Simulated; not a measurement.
Nudged elastic band run: BClH₅NO

Input:

```yaml
crystal:
  periodic: [false, false, false]
  atoms:
    - { symbol: B, position_ang: [0.081032, -0.652453, -0.272302] }
    - { symbol: H, position_ang: [0.247736, -1.43191, 0.628396] }
    - { symbol: O, position_ang: [1.018427, -0.456295, -1.237376] }
    - { symbol: H, position_ang: [1.803152, -0.96504, -1.113779] }
    - { symbol: "N", position_ang: [-1.107081, 0.111623, -0.320803] }
    - { symbol: H, position_ang: [-1.905665, -0.152861, 0.218488] }
    - { symbol: H, position_ang: [-1.341456, 0.624232, -1.149039] }
    - { symbol: Cl, position_ang: [-0.660064, 2.954218, 1.732524] }
    - { symbol: H, position_ang: [-0.724782, 1.917586, 0.973691] }
basis:
  gaussian: { orbitals: cc-pVDZ }
hamiltonian:
  xc: hf
neb:
  order_check: false
  images: 9
  f_tol: 0.05
  max_iterations: 39
  final_atoms:
    - { symbol: B, position_ang: [-0.0351651, 0.54701608, -0.88119892] }
    - { symbol: H, position_ang: [-0.0212234, -0.07890048, 3.95011997] }
    - { symbol: O, position_ang: [1.14408973, -0.0139109, -1.23619869] }
    - { symbol: H, position_ang: [1.0641561, -0.77468251, -1.79124308] }
    - { symbol: "N", position_ang: [-1.29737056, 0.08994486, -1.27017702] }
    - { symbol: H, position_ang: [-1.44000552, -0.70754122, -1.85378464] }
    - { symbol: H, position_ang: [-2.13691434, 0.5416646, -0.97719039] }
    - { symbol: Cl, position_ang: [0.06065532, 1.99530632, 0.1752467] }
    - { symbol: H, position_ang: [0.07307677, 0.35020325, 3.34422607] }
  initial_path:
    images:
      - { positions_ang: [[0.081032, -0.652453, -0.272302], [0.247736, -1.43191, 0.628396], [1.018427, -0.456295, -1.237376], [1.803152, -0.96504, -1.113779], [-1.107081, 0.111623, -0.320803], [-1.905665, -0.152861, 0.218488], [-1.341456, 0.624232, -1.149039], [-0.660064, 2.954218, 1.732524], [-0.724782, 1.917586, 0.973691]] }
      - { positions_ang: [[0.06532109, -0.52285403, -0.22687671], [0.23702531, -1.15922574, 0.79901753], [1.03998562, -0.36189559, -1.16921875], [1.72099465, -0.95826293, -1.11621787], [-1.17081457, 0.09686359, -0.38580677], [-1.94201678, -0.27767503, 0.07530104], [-1.421332, 0.67568564, -1.16022251], [-0.55908391, 2.76324118, 1.53515989], [-0.55878042, 1.69322292, 1.10866414]] }
      - { positions_ang: [[0.04961018, -0.39325506, -0.18145141], [0.22631462, -0.88654148, 0.96963905], [1.06154425, -0.26749619, -1.1010615], [1.6388373, -0.95148587, -1.11865673], [-1.23454814, 0.08210418, -0.45081055], [-1.97836855, -0.40248905, -0.06788591], [-1.50120799, 0.72713928, -1.17140602], [-0.45810382, 2.57226436, 1.33779579], [-0.39277885, 1.46885983, 1.24363728]] }
      - { positions_ang: [[0.03389927, -0.26365609, -0.13602612], [0.21560394, -0.61385722, 1.14026058], [1.08310287, -0.17309678, -1.03290425], [1.55667995, -0.9447088, -1.1210956], [-1.2982817, 0.06734477, -0.51581432], [-2.01472033, -0.52730308, -0.21107287], [-1.58108399, 0.77859292, -1.18258953], [-0.35712372, 2.38128754, 1.14043168], [-0.22677727, 1.24449675, 1.37861042]] }
      - { positions_ang: [[0.01818836, -0.13405712, -0.09060082], [0.20489325, -0.34117296, 1.3108821], [1.10466149, -0.07869738, -0.964747], [1.4745226, -0.93793173, -1.12353447], [-1.36201527, 0.05258536, -0.58081809], [-2.05107211, -0.65211711, -0.35425982], [-1.66095998, 0.83004655, -1.19377304], [-0.25614363, 2.19031072, 0.94306758], [-0.0607757, 1.02013367, 1.51358356]] }
      - { positions_ang: [[0.00247744, -0.00445815, -0.04517553], [0.19418256, -0.0684887, 1.48150363], [1.12622012, 0.01570203, -0.89658975], [1.39236524, -0.93115467, -1.12597333], [-1.42574884, 0.03782595, -0.64582186], [-2.08742388, -0.77693114, -0.49744678], [-1.74083598, 0.88150019, -1.20495655], [-0.15516354, 1.9993339, 0.74570347], [0.10522588, 0.79577059, 1.6485567]] }
      - { positions_ang: [[-0.00505106, 0.10583669, -0.21238021], [0.15110137, -0.07057105, 1.9752269], [1.12979404, 0.00977944, -0.96451154], [1.32672342, -0.89986024, -1.25902728], [-1.40007318, 0.04824973, -0.7706929], [-1.95794021, -0.76305315, -0.76871435], [-1.82005165, 0.81353307, -1.15940331], [-0.11199977, 1.99852838, 0.63161212], [0.09879605, 0.70665712, 1.98769057]] }
      - { positions_ang: [[-0.01257957, 0.21613154, -0.37958489], [0.10802018, -0.07265341, 2.46895017], [1.13336796, 0.00385686, -1.03243333], [1.26108159, -0.86856581, -1.39208123], [-1.37439753, 0.05867351, -0.89556393], [-1.82845654, -0.74917517, -1.03998192], [-1.89926732, 0.74556596, -1.11385008], [-0.068836, 1.99772287, 0.51752077], [0.09236623, 0.61754365, 2.32682445]] }
      - { positions_ang: [[-0.02010808, 0.32642639, -0.54678956], [0.06493898, -0.07473576, 2.96267343], [1.13694188, -0.00206573, -1.10035512], [1.19543976, -0.83727138, -1.52513518], [-1.34872187, 0.06909729, -1.02043496], [-1.69897286, -0.73529718, -1.31124949], [-1.978483, 0.67759884, -1.06829685], [-0.02567222, 1.99691735, 0.40342941], [0.08593641, 0.52843018, 2.66595832]] }
      - { positions_ang: [[-0.02763659, 0.43672123, -0.71399424], [0.02185779, -0.07681812, 3.4563967], [1.14051581, -0.00798831, -1.16827691], [1.12979793, -0.80597694, -1.65818913], [-1.32304622, 0.07952108, -1.14530599], [-1.56948919, -0.7214192, -1.58251706], [-2.05769867, 0.60963172, -1.02274362], [0.01749155, 1.99611184, 0.28933806], [0.07950659, 0.43931671, 3.00509219]] }
      - { positions_ang: [[-0.0351651, 0.54701608, -0.88119892], [-0.0212234, -0.07890048, 3.95011997], [1.14408973, -0.0139109, -1.23619869], [1.0641561, -0.77468251, -1.79124308], [-1.29737056, 0.08994486, -1.27017702], [-1.44000552, -0.70754122, -1.85378464], [-2.13691434, 0.5416646, -0.97719039], [0.06065532, 1.99530632, 0.1752467], [0.07307677, 0.35020325, 3.34422607]] }
```

Command:

```bash
$ dft run input.yaml --threads 1 --pin off --max-ram 2048MiB --backend cpu --events-out ev --progress --plain --runs-dir out
```

Output, in part (warnings, iteration lines):

```
NEB end point (image 0): max|allowed force component| = 3.891e-3 eV/Å (the criterion of neb.relax_end_points is 1.000e-2)
NEB end point (image 10): max|allowed force component| = 1.766e-2 eV/Å (the criterion of neb.relax_end_points is 1.000e-2)
NEB iter   1: max|band force component| = 9.621e0 eV/Å  barrier→ = 4.9848 eV  barrier← = 5.2918 eV  Δτ_max = 0.2000 Å  (385 SCF iters)
NEB iter   2: max|band force component| = 3.115e0 eV/Å  barrier→ = 3.2245 eV  barrier← = 3.5316 eV  Δτ_max = 0.2000 Å  (290 SCF iters)
NEB iter   3: max|band force component| = 2.536e0 eV/Å  barrier→ = 2.5897 eV  barrier← = 2.8968 eV  Δτ_max = 0.2000 Å  (291 SCF iters)
NEB iter   4: max|band force component| = 2.111e0 eV/Å  barrier→ = 2.0433 eV  barrier← = 2.3503 eV  Δτ_max = 0.1980 Å  (289 SCF iters)
NEB iter   5: max|band force component| = 3.598e0 eV/Å  barrier→ = 1.8967 eV  barrier← = 2.2037 eV  Δτ_max = 0.0999 Å  (289 SCF iters)
NEB iter   6: max|band force component| = 5.853e-1 eV/Å  barrier→ = 1.7066 eV  barrier← = 2.0136 eV  Δτ_max = 0.1940 Å  (293 SCF iters)
NEB iter   7: max|band force component| = 5.289e-1 eV/Å  barrier→ = 1.5289 eV  barrier← = 1.8360 eV  Δτ_max = 0.1990 Å  (298 SCF iters)
NEB iter   8: max|band force component| = 1.492e0 eV/Å  barrier→ = 1.4450 eV  barrier← = 1.7520 eV  CI = image 5  Δτ_max = 0.2000 Å  (295 SCF iters)
NEB iter   9: max|band force component| = 2.030e0 eV/Å  barrier→ = 2.2488 eV  barrier← = 2.5559 eV  CI = image 5  Δτ_max = 0.2000 Å  (286 SCF iters)
NEB iter  10: max|band force component| = 5.361e0 eV/Å  barrier→ = 2.2706 eV  barrier← = 2.5777 eV  CI = image 5  Δτ_max = 0.1014 Å  (290 SCF iters)
NEB iter  11: max|band force component| = 1.425e0 eV/Å  barrier→ = 2.2681 eV  barrier← = 2.5752 eV  CI = image 5  Δτ_max = 0.1966 Å  (279 SCF iters)
NEB iter  12: max|band force component| = 1.281e0 eV/Å  barrier→ = 2.3048 eV  barrier← = 2.6119 eV  CI = image 5  Δτ_max = 0.2000 Å  (290 SCF iters)
NEB iter  13: max|band force component| = 1.517e0 eV/Å  barrier→ = 2.4407 eV  barrier← = 2.7478 eV  CI = image 5  Δτ_max = 0.1004 Å  (292 SCF iters)
NEB iter  14: max|band force component| = 1.618e0 eV/Å  barrier→ = 2.3683 eV  barrier← = 2.6753 eV  CI = image 5  Δτ_max = 0.0501 Å  (279 SCF iters)
NEB iter  15: max|band force component| = 1.199e0 eV/Å  barrier→ = 2.3538 eV  barrier← = 2.6609 eV  CI = image 5  Δτ_max = 0.0999 Å  (293 SCF iters)
NEB iter  16: max|band force component| = 5.026e-1 eV/Å  barrier→ = 2.3135 eV  barrier← = 2.6206 eV  CI = image 5  Δτ_max = 0.1953 Å  (287 SCF iters)
NEB iter  17: max|band force component| = 5.021e-1 eV/Å  barrier→ = 2.2947 eV  barrier← = 2.6018 eV  CI = image 5  Δτ_max = 0.1001 Å  (296 SCF iters)
NEB iter  18: max|band force component| = 4.196e-1 eV/Å  barrier→ = 2.2855 eV  barrier← = 2.5926 eV  CI = image 5  Δτ_max = 0.1006 Å  (287 SCF iters)
NEB iter  19: max|band force component| = 3.826e-1 eV/Å  barrier→ = 2.2774 eV  barrier← = 2.5844 eV  CI = image 5  Δτ_max = 0.1004 Å  (287 SCF iters)
NEB iter  20: max|band force component| = 5.811e-1 eV/Å  barrier→ = 2.2689 eV  barrier← = 2.5760 eV  CI = image 5  Δτ_max = 0.0501 Å  (284 SCF iters)
NEB iter  21: max|band force component| = 3.308e-1 eV/Å  barrier→ = 2.2624 eV  barrier← = 2.5695 eV  CI = image 5  Δτ_max = 0.0502 Å  (288 SCF iters)
NEB iter  22: max|band force component| = 2.899e-1 eV/Å  barrier→ = 2.2566 eV  barrier← = 2.5636 eV  CI = image 5  Δτ_max = 0.0502 Å  (288 SCF iters)
NEB iter  23: max|band force component| = 3.122e-1 eV/Å  barrier→ = 2.2504 eV  barrier← = 2.5575 eV  CI = image 5  Δτ_max = 0.1005 Å  (286 SCF iters)
NEB iter  24: max|band force component| = 3.657e-1 eV/Å  barrier→ = 2.2440 eV  barrier← = 2.5511 eV  CI = image 5  Δτ_max = 0.1001 Å  (288 SCF iters)
NEB iter  25: max|band force component| = 3.478e-1 eV/Å  barrier→ = 2.2407 eV  barrier← = 2.5478 eV  CI = image 5  Δτ_max = 0.1000 Å  (289 SCF iters)
NEB iter  26: max|band force component| = 2.435e-1 eV/Å  barrier→ = 2.2387 eV  barrier← = 2.5458 eV  CI = image 5  Δτ_max = 0.0999 Å  (292 SCF iters)
NEB iter  27: max|band force component| = 4.152e-1 eV/Å  barrier→ = 2.2377 eV  barrier← = 2.5448 eV  CI = image 5  Δτ_max = 0.1003 Å  (302 SCF iters)
NEB iter  28: max|band force component| = 6.163e-1 eV/Å  barrier→ = 2.2373 eV  barrier← = 2.5444 eV  CI = image 5  Δτ_max = 0.0500 Å  (300 SCF iters)
NEB iter  29: max|band force component| = 3.358e-1 eV/Å  barrier→ = 2.2371 eV  barrier← = 2.5442 eV  CI = image 5  Δτ_max = 0.1003 Å  (300 SCF iters)
NEB iter  30: max|band force component| = 2.472e-1 eV/Å  barrier→ = 2.2370 eV  barrier← = 2.5441 eV  CI = image 5  Δτ_max = 0.2000 Å  (292 SCF iters)
NEB iter  31: max|band force component| = 3.615e-1 eV/Å  barrier→ = 2.2369 eV  barrier← = 2.5440 eV  CI = image 5  Δτ_max = 0.0999 Å  (298 SCF iters)
NEB iter  32: max|band force component| = 1.486e-1 eV/Å  barrier→ = 2.2369 eV  barrier← = 2.5440 eV  CI = image 5  Δτ_max = 0.1969 Å  (291 SCF iters)
NEB iter  33: max|band force component| = 2.255e-1 eV/Å  barrier→ = 2.2369 eV  barrier← = 2.5439 eV  CI = image 5  Δτ_max = 0.0998 Å  (296 SCF iters)
NEB iter  34: max|band force component| = 1.869e-1 eV/Å  barrier→ = 2.2368 eV  barrier← = 2.5439 eV  CI = image 5  Δτ_max = 0.0999 Å  (297 SCF iters)
NEB iter  35: max|band force component| = 1.306e-1 eV/Å  barrier→ = 2.2368 eV  barrier← = 2.5439 eV  CI = image 5  Δτ_max = 0.1001 Å  (289 SCF iters)
NEB iter  36: max|band force component| = 1.920e-1 eV/Å  barrier→ = 2.2368 eV  barrier← = 2.5439 eV  CI = image 5  Δτ_max = 0.0503 Å  (293 SCF iters)
NEB iter  37: max|band force component| = 1.865e-1 eV/Å  barrier→ = 2.2368 eV  barrier← = 2.5439 eV  CI = image 5  Δτ_max = 0.0250 Å  (293 SCF iters)
NEB iter  38: max|band force component| = 7.426e-2 eV/Å  barrier→ = 2.2368 eV  barrier← = 2.5439 eV  CI = image 5  Δτ_max = 0.0499 Å  (287 SCF iters)
NEB iter  39: max|band force component| = 8.623e-2 eV/Å  barrier→ = 2.2368 eV  barrier← = 2.5439 eV  CI = image 5  Δτ_max = 0.0250 Å  (286 SCF iters)
Error: NEB band did not converge after 39 iterations: max|band force component| = 8.62e-2 eV/Å (threshold 5.0e-2); raise `neb.max_iterations` in a new run, which can start from the last band evaluated (`neb.initial_path`, with `crystal.atoms` and `neb.final_atoms` set to its first and last images), …
```

It did not converge within its limit. The band didn't meet its force threshold, so its energies are provisional: the largest band force was still 0.09 eV/Å, and over the last iterations the top stayed at 2.24 eV. Neighbouring images lie up to 2.2 Å apart, so the band is torn or far too coarse. The orbitals stay closed-shell, which can raise the energy where a bond breaks towards radicals; this wasn't checked here.

Final band (atoms are numbered from 1 in the order of the input):

```csv
image,path coordinate (Å),energy (kJ/mol),B1–H2 (Å),Cl8–H9 (Å),B1–Cl8 (Å)
0,0.00,0.0,1.20,1.29,4.19
1,2.18,10.9,1.20,1.28,3.97
2,4.35,10.7,1.21,1.28,4.04
3,6.53,0.0,1.20,1.29,4.28
4,8.70,10.8,1.20,1.28,3.55
5,10.87,215.8,1.39,1.77,2.39
6,12.66,-17.9,2.74,2.77,1.80
7,14.46,-8.4,3.73,4.70,1.79
8,16.25,-5.1,3.82,4.97,1.79
9,18.05,-29.0,4.04,4.02,1.80
10,19.85,-29.6,4.87,3.57,1.80
```

Time of the run: 17 min on 1 thread of Intel(R) Xeon(R) Platinum 8259CL CPU @ 2.50GHz (Skylake/Cascade Lake), with other jobs on the host, peak memory 0.17 GiB.
